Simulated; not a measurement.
All-electron atom: Lr+ in [Rn] 5f14 7s2 (the NIST ground configuration). Calculated with a radial shooting solver on a logarithmic mesh with Libxc functionals: Dirac Kohn-Sham, PBEsol, spin-unpolarised, spherical densities, finite nucleus; Fermi nuclear charge, rms radius 5.95 fm (estimated from 0.836 A^(1/3) + 0.57 fm).

Spin-orbit splittings of the eigenvalues, e(l+1/2) - e(l-1/2), with zeta = 2 splitting/(2l+1) and mean radii in bohr:

[
 {"shell": "2p", "occ.": "6", "splitting (eV)": "6827", "zeta (eV)": "4551", "<r> j=l-1/2": "0.03733", "<r> j=l+1/2": "0.04918"},
 {"shell": "3p", "occ.": "6", "splitting (eV)": "1618", "zeta (eV)": "1079", "<r> j=l-1/2": "0.1149", "<r> j=l+1/2": "0.1361"},
 {"shell": "3d", "occ.": "10", "splitting (eV)": "303.5", "zeta (eV)": "121.4", "<r> j=l-1/2": "0.1165", "<r> j=l+1/2": "0.1225"},
 {"shell": "4p", "occ.": "6", "splitting (eV)": "445.2", "zeta (eV)": "296.8", "<r> j=l-1/2": "0.2620", "<r> j=l+1/2": "0.3019"},
 {"shell": "4d", "occ.": "10", "splitting (eV)": "77.59", "zeta (eV)": "31.04", "<r> j=l-1/2": "0.2947", "<r> j=l+1/2": "0.3059"},
 {"shell": "4f", "occ.": "14", "splitting (eV)": "21.93", "zeta (eV)": "6.266", "<r> j=l-1/2": "0.2873", "<r> j=l+1/2": "0.2926"},
 {"shell": "5p", "occ.": "6", "splitting (eV)": "118.5", "zeta (eV)": "79.02", "<r> j=l-1/2": "0.5498", "<r> j=l+1/2": "0.6330"},
 {"shell": "5d", "occ.": "10", "splitting (eV)": "17.34", "zeta (eV)": "6.937", "<r> j=l-1/2": "0.6868", "<r> j=l+1/2": "0.7148"},
 {"shell": "5f", "occ.": "14", "splitting (eV)": "2.657", "zeta (eV)": "0.7590", "<r> j=l-1/2": "0.9755", "<r> j=l+1/2": "1.011"},
 {"shell": "6p", "occ.": "6", "splitting (eV)": "18.50", "zeta (eV)": "12.34", "<r> j=l-1/2": "1.301", "<r> j=l+1/2": "1.583"},
 {"shell": "6d", "occ.": "0", "splitting (eV)": "0.8946", "zeta (eV)": "0.3578", "<r> j=l-1/2": "2.537", "<r> j=l+1/2": "2.729"},
 {"shell": "7p", "occ.": "0", "splitting (eV)": "1.592", "zeta (eV)": "1.062", "<r> j=l-1/2": "3.907", "<r> j=l+1/2": "4.646"}
]

Time and hardware: the run behind this took 0.2 s (wall time) on one thread (processor not recorded).
